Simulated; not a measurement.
Ideal-gas functions of `[O]=[V]([OH])([OH])[OH]` at 400 K and 1 bar, from a frequency run at PBE0-D4/def2-TZVP.

Molar mass 117.96 g/mol, point group C3v (symmetry number 3), electronic degeneracy 1, moments of inertia 130.365, 130.366, 150.461 u Å². Harmonic wavenumbers (cm⁻¹, unscaled): 238, 238, 255, 255, 262, 305, 382, 382, 653, 653, 676, 742, 818, 818, 1143, 3893, 3893, 3900.

Use S(trans) = R[1.5 ln M + 2.5 ln T − 1.1517]; rotational temperatures θ = 24.2544 K / I; S(rot) = R[ln(√π/σ · √(T³/θAθBθC)) + 1.5]; for each mode x = 1.438777 ν̃/T, S = R[x/(eˣ − 1) − ln(1 − e⁻ˣ)] and H = RT x/(eˣ − 1); 1 cm⁻¹ = 0.0119627 kJ/mol; R = 8.31446 J/(mol·K).

Question: By hand: the entropy, in J/(mol·K).

Answer: Translation 174.5. Rotation: θ = 0.186, 0.186, 0.1612 K, giving 104.4. Vibration, mode by mode: 9.86, 9.86, 9.32, 9.32, 9.11, 7.95, 6.30, 6.30, 2.90, 2.90, 2.71, 2.25, 1.81, 1.81, 0.71, 0.00, 0.00, 0.00, in all 83.1. Electronic 0.0. Sum 362.0 J/(mol·K).

Question: By hand: H − E and G − E in kJ/mol, counted from the electronic energy.

Answer: Zero-point energy ½ × 19506 × 0.0119627 = 116.7; thermal vibration 19.6; translation, rotation and pV give 4 RT = 13.3. H − E = 149.6 kJ/mol, and G − E = 149.6 − 400 × 362.0/1000 = 4.8 kJ/mol.

Vibration gives 23 % of the entropy. The sum counts one conformer and one mirror image; others add a mixing term.

Wall times of runs on this molecule (8 atoms): PBE0-D4/def2-TZVP relaxation, 22 s; PBE0-D4/def2-TZVP vibrational analysis, 99 s. They ran on 4 threads of Arm Neoverse V2. The hosts were shared, so the times are rough. The program was a development build.
